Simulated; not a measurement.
Born–Oppenheimer molecular dynamics of CH₅NSi₂ (9 atoms, charge 0, multiplicity 1). It starts from a relaxed structure.

Theory: RKS PBE-D4/6-31G.

* ensemble: NVT, Langevin thermostat
* time step: 1 fs
* steps asked: 150
* set temperature: 300 K
* friction: 0.02 /fs
* seed: 846835

Frames 10 fs apart, positions in Å, forces in eV/Å.

Velocities at 0 fs (Å/ps):

```
N 1.54 -0.48 -7.08
C -2.32 -5.54 4.98
Si -2.00 2.73 -2.10
Si 2.25 -1.22 3.66
H 34.84 10.46 -11.47
H -24.34 10.05 8.22
H -14.18 -20.72 -0.90
H 2.67 24.06 0.84
H 0.12 6.84 -1.02
```

```xyz
9
Properties=species:S:1:pos:R:3:forces:R:3 time_fs=0 energy_less_start_eV=0.000 T=267
N 1.690 1.049 -1.717 0.00 0.01 0.01
C 0.828 1.025 -0.865 -0.01 0.00 0.00
Si -0.088 1.246 0.743 -0.01 0.00 0.00
Si -0.659 -1.077 1.017 -0.01 -0.01 0.01
H 1.885 0.707 -2.652 0.00 -0.01 -0.01
H -1.343 1.874 0.104 0.01 0.00 0.00
H -1.560 -1.677 -0.050 0.01 0.00 0.01
H 0.611 -1.906 1.069 -0.01 0.00 0.00
H -1.363 -1.240 2.351 0.01 0.00 -0.01
9
Properties=species:S:1:pos:R:3:forces:R:3 time_fs=10 energy_less_start_eV=0.126 T=140
N 1.676 1.045 -1.750 1.08 -0.20 -0.81
C 0.860 0.972 -0.883 -1.24 0.39 0.68
Si -0.095 1.272 0.725 0.62 -0.66 0.39
Si -0.653 -1.082 1.045 0.36 0.52 0.13
H 2.138 0.767 -2.608 -0.23 0.08 0.20
H -1.370 1.885 0.218 -0.40 0.20 -0.52
H -1.558 -1.766 0.049 -0.03 -0.07 -0.16
H 0.719 -1.764 1.060 -0.33 -0.12 0.11
H -1.354 -1.164 2.393 0.16 -0.14 -0.02
9
Properties=species:S:1:pos:R:3:forces:R:3 time_fs=20 energy_less_start_eV=0.201 T=167
N 1.703 1.028 -1.799 -1.36 -0.35 1.36
C 0.847 0.944 -0.918 1.80 0.46 -1.91
Si -0.108 1.280 0.718 -0.35 -0.07 -0.45
Si -0.651 -1.062 1.069 0.03 -1.06 -0.64
H 2.276 0.893 -2.643 -0.70 0.05 0.85
H -1.416 1.793 -0.030 0.46 -0.18 0.17
H -1.575 -1.898 0.082 0.42 0.68 0.44
H 0.671 -1.881 1.022 -0.34 0.33 0.11
H -1.254 -1.311 2.436 0.03 0.14 0.08
9
Properties=species:S:1:pos:R:3:forces:R:3 time_fs=30 energy_less_start_eV=0.318 T=175
N 1.698 1.006 -1.821 1.76 0.11 -2.13
C 0.883 0.926 -0.993 -2.17 0.10 3.40
Si -0.128 1.304 0.695 0.87 -0.67 -0.42
Si -0.669 -1.064 1.062 0.40 0.80 0.69
H 2.242 1.033 -2.651 0.35 -0.05 -0.41
H -1.204 1.633 -0.289 -1.03 0.37 -0.42
H -1.564 -1.838 0.202 -0.60 -0.41 -0.71
H 0.652 -1.741 1.089 0.55 -0.39 -0.10
H -1.169 -1.282 2.474 -0.13 0.15 0.10
9
Properties=species:S:1:pos:R:3:forces:R:3 time_fs=40 energy_less_start_eV=0.243 T=249
N 1.693 1.004 -1.901 -2.12 -0.29 2.59
C 0.908 0.925 -0.965 1.63 0.39 -1.65
Si -0.110 1.300 0.643 -0.42 -0.42 -0.79
Si -0.698 -1.098 1.055 0.83 0.62 -0.16
H 2.216 1.115 -2.733 0.40 0.00 -0.57
H -1.269 1.627 -0.423 0.23 0.00 0.46
H -1.671 -1.746 0.069 0.17 -0.03 0.25
H 0.710 -1.748 1.036 -0.55 -0.11 -0.05
H -1.165 -1.155 2.496 -0.17 -0.15 -0.08
9
Properties=species:S:1:pos:R:3:forces:R:3 time_fs=50 energy_less_start_eV=0.160 T=289
N 1.667 0.966 -1.939 -0.66 -0.20 0.92
C 0.952 0.909 -0.962 0.51 0.43 -1.35
Si -0.091 1.302 0.579 0.33 -0.76 0.52
Si -0.676 -1.098 1.062 0.18 0.35 -0.77
H 2.296 1.167 -2.704 -0.10 -0.08 0.36
H -1.298 1.708 -0.267 -0.23 0.01 -0.27
H -1.670 -1.663 -0.001 0.27 0.15 0.55
H 0.587 -1.970 0.967 -0.23 0.17 0.10
H -1.232 -1.199 2.468 -0.07 -0.07 -0.06
9
Properties=species:S:1:pos:R:3:forces:R:3 time_fs=60 energy_less_start_eV=0.297 T=126
N 1.654 0.944 -1.942 3.09 0.08 -3.63
C 0.988 0.931 -0.987 -3.02 0.20 3.15
Si -0.066 1.287 0.570 -0.04 -0.33 0.15
Si -0.636 -1.081 1.060 -0.13 0.94 0.96
H 2.428 1.185 -2.571 -0.60 -0.17 0.56
H -1.380 1.745 -0.199 0.54 -0.28 0.06
H -1.615 -1.562 0.106 -0.95 -0.40 -0.91
H 0.465 -2.065 0.941 0.65 -0.26 0.12
H -1.345 -1.275 2.438 0.46 0.21 -0.46
9
Properties=species:S:1:pos:R:3:forces:R:3 time_fs=70 energy_less_start_eV=0.366 T=160
N 1.693 0.926 -1.978 -1.02 0.35 1.94
C 0.943 0.984 -0.980 2.74 -0.32 -3.26
Si -0.024 1.252 0.583 -0.13 0.03 0.21
Si -0.605 -1.057 1.082 -0.02 -1.22 -1.84
H 2.558 1.181 -2.532 -1.46 -0.27 1.16
H -1.253 1.632 -0.279 -0.10 0.07 0.18
H -1.724 -1.537 0.060 0.59 0.34 0.51
H 0.489 -2.205 0.878 -0.51 0.95 0.30
H -1.278 -1.254 2.379 -0.09 0.07 0.80
9
Properties=species:S:1:pos:R:3:forces:R:3 time_fs=80 energy_less_start_eV=0.287 T=272
N 1.697 0.922 -1.934 3.60 0.38 -4.14
C 0.966 0.991 -1.033 -3.12 -0.20 4.16
Si 0.015 1.210 0.596 0.61 0.39 -0.10
Si -0.564 -1.045 1.097 -0.66 0.29 0.69
H 2.518 1.307 -2.425 -0.58 -0.41 0.36
H -1.257 1.587 -0.143 -0.37 0.18 -0.10
H -1.697 -1.349 0.207 -0.66 -0.30 -0.53
H 0.426 -2.102 0.838 0.67 -0.47 0.05
H -1.201 -1.199 2.507 0.50 0.14 -0.41
9
Properties=species:S:1:pos:R:3:forces:R:3 time_fs=90 energy_less_start_eV=0.198 T=380
N 1.755 0.922 -1.949 -0.94 0.20 0.85
C 0.977 0.962 -0.997 1.17 0.01 -1.49
Si 0.064 1.171 0.594 0.19 0.59 0.20
Si -0.548 -1.038 1.090 -0.59 0.36 0.70
H 2.570 1.345 -2.412 -0.34 -0.20 0.49
H -1.302 1.673 0.095 0.13 0.12 -0.18
H -1.798 -1.225 0.253 0.07 -0.45 0.04
H 0.565 -2.001 0.847 0.09 -0.37 -0.02
H -0.990 -0.992 2.583 0.23 -0.25 -0.59
9
Properties=species:S:1:pos:R:3:forces:R:3 time_fs=100 energy_less_start_eV=0.192 T=299
N 1.766 0.898 -1.970 -0.02 0.52 0.62
C 1.022 0.950 -0.993 0.53 -0.03 -1.07
Si 0.117 1.149 0.594 0.18 0.68 -0.10
Si -0.541 -1.008 1.087 0.12 -1.18 -1.40
H 2.663 1.343 -2.258 -0.62 -0.43 0.27
H -1.185 1.803 0.128 0.06 0.16 -0.16
H -1.856 -1.494 0.405 0.58 0.15 0.19
H 0.621 -2.007 0.834 -0.50 0.31 0.07
H -0.784 -0.949 2.501 -0.34 -0.18 1.57
9
Properties=species:S:1:pos:R:3:forces:R:3 time_fs=110 energy_less_start_eV=0.310 T=213
N 1.775 0.893 -1.992 2.10 0.51 -0.95
C 1.057 0.951 -1.027 -1.58 -0.17 1.52
Si 0.145 1.142 0.577 0.29 0.83 -0.51
Si -0.542 -1.002 1.063 0.01 -0.75 2.22
H 2.761 1.246 -2.063 -0.69 -0.41 -0.33
H -0.980 2.044 0.064 -0.03 -0.05 0.08
H -1.750 -1.692 0.585 -0.81 -0.04 -0.53
H 0.557 -1.942 0.700 0.47 -0.19 -0.08
H -0.712 -1.158 2.688 0.24 0.27 -1.42
```

Of the whole run (150 fs, mean temperature of the second half 238 K): The mean temperature of the second half is 21 % below the set value. A run of 0.15 ps of so small a system gives no equilibrium averages. Limits of this set-up: no polarisation functions.

The run took 4.9 min on 1 thread of Arm Neoverse V2 (shared host), peak memory 0.1 GiB.
